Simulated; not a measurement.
Reaction (cleavage of the Si–Si bond): `C[SiH](S)[SiH2]Cl` + H₂Se → `C[SiH](S)[SeH]` + `[SiH3]Cl`

Program: an electronic-structure code. Geometries: PBE0-D4/def2-TZVP. ΔE: electronic, gas phase. CBS: MP2 limit from def2 TZ/QZ plus the TZ coupled-cluster correction, frozen cores. This one scheme is used for every species. For Se outer-core shells are correlated without core-valence functions, which leaves a few kJ/mol of doubt a bond. Scalar relativity is left out up to krypton. Each species was taken in one conformer, which may not be the lowest.

| level | ΔE (eV) |
| --- | --- |
| HF/CBS(def2) | -0.79 |
| CCSD/CBS(def2) | -0.70 |

Task: What does CCSD(T)/CBS give? (Estimate.)

Result: the program gave: -0.68 eV. The listed levels differ from it by -0.11, -0.02 eV.

Largest T1 diagnostic among the species: 0.011.

In def2-TZVPP, CCSD(T) changes the Hartree–Fock value by +0.13 eV (the triples alone add +0.01 eV) and MP2 changes it by +0.03 eV. From PBE to PBE0 (25 % exact exchange), in def2-TZVPP and without D4, ΔE moves by −0.05 eV.

CCSD(T)/CBS has its own doubt, a few kJ/mol and more with outer-core shells, so smaller differences from it don't rank the levels.

Wall-clock times of runs on species here (3 to 12 atoms): PBE0-D4/def2-TZVPP single point (4 runs), 0.56 to 6 s each; CCSD(T)/def2-TZVPP single point (4 runs), 1.4 s to 4.8 min each. They ran on 2 to 4 threads of AMD EPYC 7R13 or Arm Neoverse V1 (where recorded). Some hosts were shared with other jobs. The program was a development build.
